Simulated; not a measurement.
Q: Species: Ac2+. Configuration: [Rn] 7s1. All-electron calculation, scalar-relativistic Kohn-Sham, r2SCAN, spin-polarised, spherical densities, finite nucleus; open shells are filled with parallel spins first (spin-orbit coupling, left out, can overturn this in heavy ions); meta-GGA in the generalised Kohn-Sham scheme; Fermi nuclear charge, rms radius 5.6697 fm. Program: a radial shooting solver on a logarithmic mesh with Libxc functionals. Some entries of the table are withheld. Estimate them.

| orbital | occ. | eigenvalue (eV) | <1/r> (bohr^-1) | r(max) (bohr) |
|---|---|---|---|---|
| 1s up | 1 | -107128.0 | 115.7 | 0.008616 |
| 1s down | 1 | -107128.0 | 115.7 | 0.008616 |
| 2s up | 1 | -19824.04 | 27.27 | 0.05078 |
| 2s down | 1 | -19824.04 | 27.27 | 0.05078 |
| 2p up | 3 | -16655.31 | 23.16 | 0.04302 |
| 2p down | 3 | -16655.31 | 23.16 | 0.04302 |
| 3s up | 1 | -4968.396 | 10.09 | 0.1434 |
| 3s down | 1 | -4968.390 | 10.09 | 0.1434 |
| 3p up | 3 | -4077.538 | 8.917 | 0.1454 |
| 3p down | 3 | -4077.532 | 8.917 | 0.1454 |
| 3d up | 5 | -3261.209 | 8.295 | 0.1188 |
| 3d down | 5 | -3261.203 | 8.295 | 0.1188 |
| 4s up | 1 | -1253.571 | 4.379 | 0.3203 |
| 4s down | 1 | -1253.556 | 4.379 | 0.3203 |
| 4p up | 3 | -961.0628 | 3.888 | 0.3406 |
| 4p down | 3 | -961.0463 | 3.888 | 0.3406 |
| 4d up | 5 | -650.9938 | 3.508 | 0.3444 |
| 4d down | 5 | -650.9753 | 3.508 | 0.3444 |
| 4f up | 7 | -317.9800 | 3.152 | 0.3027 |
| 4f down | 7 | -317.9622 | 3.152 | 0.3027 |
| 5s up | 1 | -280.9958 | 1.934 | 0.6750 |
| 5s down | 1 | -280.9708 | 1.934 | 0.6750 |
| 5p up | 3 | -192.8701 | 1.675 | (1) |
| 5p down | 3 | -192.8385 | 1.676 | (2) |
| 5d up | 5 | -95.8802 | (3) | 0.8559 |
| 5d down | 5 | -95.8142 | (4) | 0.8557 |
| 6s up | 1 | -55.5240 | 0.8181 | 1.466 |
| 6s down | 1 | -55.4589 | 0.8166 | 1.468 |
| 6p up | 3 | -34.4291 | 0.6601 | (5) |
| 6p down | 3 | -34.3306 | 0.6640 | (6) |
| 7s up | 1 | -15.0468 | 0.3392 | 3.451 |

A: 
(1) 5p up r(max) (bohr): 0.7484
(2) 5p down r(max) (bohr): 0.7484
(3) 5d up <1/r> (bohr^-1): 1.372
(4) 5d down <1/r> (bohr^-1): 1.372
(5) 6p up r(max) (bohr): 1.741
(6) 6p down r(max) (bohr): 1.741

The run behind this took 0.3 s on one thread (processor not recorded).
